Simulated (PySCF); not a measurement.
**Telling isomers of C7H11N apart by NMR**

PySCF 2.14 calculation with PBE0/pcSseg-1 with gauge-including orbitals and coordinates at the GFN2-xTB level; a single conformation, relativity neglected, rapidly exchanging positions averaged, gas phase.

Shifts are taken against calculated references (same method and geometry level): 1H, 13C against TMS. Where no couplings were computed, multiplicities follow the n + 1 count of equivalent neighbours, and m marks all less simple cases (inequivalent or close neighbours, rings, F or P nearby). Shifts are as computed. Against solution values, carbons near 30 ppm lie about +3 ppm off and those near 130 ppm about +5 ppm. Of 1211 compounds with measured shifts, 218 miss one by over three times the rms of a fit or turn the order of signals round; such compounds aren't used in these exercises. OH and NH positions are gas-phase values without hydrogen bonding to other molecules.

(1) Tabulate the signals of `C=CC(=C)C(=C)CN`, `C=C/C=N/C(C)=C\C`, `C=C/C=C(/C=C)CN` and their relative energies.

(2) What is the quickest way to tell C=C/C=N/C(C)=C\C from C=C/C=C(/C=C)CN?

(3) What is the quickest way to tell C=CC(=C)C(=C)CN from C=C/C=C(/C=C)CN?

(4) What is the quickest way to tell C=CC(=C)C(=C)CN from C=C/C=N/C(C)=C\C?

Results:

(1) 
| SMILES | carbon types | δC | δH | E rel. (kcal/mol) |
| --- | --- | --- | --- | --- |
| C=CC(=C)C(=C)CN | 2×C 1×CH 4×CH2 | 160.5, 158.9, 145.6, 125.1, 123.5, 117.7, 52.3 | 6.65 (m, 1H), 5.76 (br s, 1H), 5.69 (m, 1H), 5.56 (m, 1H), 5.35 (br s, 1H), 5.30 (m, 1H), 5.22 (m, 1H), 3.77 (s, 2H), 0.71 (br s, 2H) | 11.2 |
| C=C/C=N/C(C)=C\C | 1×C 3×CH 1×CH2 2×CH3 | 150.6, 147.1, 142.0, 140.5, 129.4, 19.1, 16.5 | 7.73 (d, 1H), 7.20 (m, 1H), 6.60 (m, 1H), 5.92 (q, 1H), 5.74 (m, 1H), 2.35 (d, 3H), 1.91 (s, 3H) | 0.0 |
| C=C/C=C(/C=C)CN | 1×C 3×CH 3×CH2 | 148.4, 146.5, 140.1, 139.9, 126.5, 126.3, 43.7 | 7.07 (m, 1H), 6.50 (m, 1H), 6.50 (m, 1H), 6.21 (d, 1H), 5.71 (m, 1H), 5.62 (m, 1H), 5.53 (m, 1H), 3.99 (s, 2H), 0.50 (br s, 2H) | 7.1 |

Energies are electronic energies at PBE0/pcSseg-1 on these geometries, without zero-point or thermal terms, each for the one conformer computed, which needn't be the lowest.

(2) Both give the same number of carbon signals, but DEPT or the intensities differ. The first has an allylic methyl carbon (CH3) at 19.1 ppm, the second an allylic sp3 CH2 bonded to N at 43.7 ppm. Their most deshielded carbons lie at 150.6 and 148.4 ppm. In the proton spectra the most deshielded non-exchanging signals are 7.73 (d, 1H) and 7.07 (m, 1H).

(3) Both give the same number of carbon signals, but DEPT or the intensities differ. The first has a fully substituted alkene carbon (C) at 160.5 ppm, the second a fully substituted alkene carbon (C) at 148.4 ppm. In the proton spectra the most deshielded non-exchanging signals are 6.65 (m, 1H) and 7.07 (m, 1H).

(4) Both give the same number of carbon signals, but DEPT or the intensities differ. The first has an allylic sp3 CH2 bonded to N at 52.3 ppm, the second an allylic methyl carbon (CH3) at 19.1 ppm. Their most deshielded carbons lie at 160.5 and 150.6 ppm. In the proton spectra the most deshielded non-exchanging signals are 6.65 (m, 1H) and 7.73 (d, 1H).

Run times: 3 timed runs behind this (PBE0/pcSseg-1 NMR shielding; inputs of 19 atoms) needed 27 to 46 s of wall time each, on one thread of Arm Neoverse V1 or Intel Xeon Platinum 8375C. The hosts were shared with other jobs.
